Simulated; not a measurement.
Species: Ga3+. Configuration: [Ne] 3s2 3p5.5 3d10 4s0.5 (fractional occupations, a model configuration). Method: scalar-relativistic Kohn-Sham, r2SCAN, spin-unpolarised, spherical densities, finite nucleus; meta-GGA in the generalised Kohn-Sham scheme; Fermi nuclear charge, rms radius 3.9973 fm; computed with a radial shooting solver on a logarithmic mesh with Libxc functionals.

Unscreened Slater integrals over Kohn-Sham orbitals (cm^-1). Empty in this configuration: 4p.

integral,value
"F0(4s,4s)",102350
"F0(4s,3d)",128850
"G2(4s,3d)",13812
"F0(4s,3p)",130640
"G1(4s,3p)",8841.9
"F0(4s,3s)",131100
"G0(4s,3s)",6433.1
"F0(4s,4p)",94144
"G1(4s,4p)",63012
"F0(3d,3d)",265060
"F2(3d,3d)",123720
"F4(3d,3d)",77185
"F0(3d,3p)",277870
"F2(3d,3p)",132020
"G1(3d,3p)",162290
"G3(3d,3p)",99101
"F0(3d,3s)",282590
"G2(3d,3s)",123520
"F0(3d,4p)",112560
"F2(3d,4p)",25174
"G1(3d,4p)",9780.3
"G3(3d,4p)",8569.9
"F0(3p,3p)",294110
"F2(3p,3p)",147220
"F0(3p,3s)",299170
"G1(3p,3s)",198090
"F0(3p,4p)",113810
"F2(3p,4p)",22069
"G0(3p,4p)",5593.1
"G2(3p,4p)",6450.3
"F0(3s,3s)",304710
"F0(3s,4p)",114130
"G1(3s,4p)",6324.8
"F0(4p,4p)",87916
"F2(4p,4p)",47014

Derived for the open shells (J is the average intra-shell exchange parameter used in DFT+U). 3p: J = F2/5 = 29440 cm^-1.

Cost: the run behind this took 0.09 s (wall time) on one thread (processor not recorded).
